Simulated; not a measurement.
Be, configuration 1s1 2s2 2p1 (not the ground configuration).

Calculated with a radial shooting solver on a logarithmic mesh with Libxc functionals: Dirac Kohn-Sham, PBE, spin-unpolarised, spherical densities, finite nucleus; open shells fill j = l - 1/2 first; Fermi nuclear charge, rms radius 2.519 fm.

Energy parts (hartree):
part                     energy
total                 -10.24579
kinetic                10.18121
electron-nucleus      -23.47729
Hartree                 4.91858
exchange-correlation   -1.86828

Orbitals (lengths in bohr, moments of r in powers of bohr; r(max) is where P^2 peaks; r(90%) holds 90 % of the orbital's charge):
orbital  occ.  eigenvalue (hartree)  r(90%)  r(max)   <r^4>
1s1/2       1              -5.07958   0.695  0.2528  0.1085
2s1/2       2              -0.30434    3.38   1.678   57.07
2p1/2       1              -0.15471    3.79   1.565   95.41
2p3/2       0              -0.15460    3.79   1.565   95.53

The highest occupied level is 2p1/2 at -4.210 eV. Summed over all electrons, <r^2> = 17.47 bohr^2, which gives a Langevin (diamagnetic) susceptibility term of -13.8 x 10^-6 cm^3/mol.

Cost: the calculation behind this took 0.04 s of wall time on one thread of Arm Neoverse V2. The host was shared with other jobs, which can slow a run.
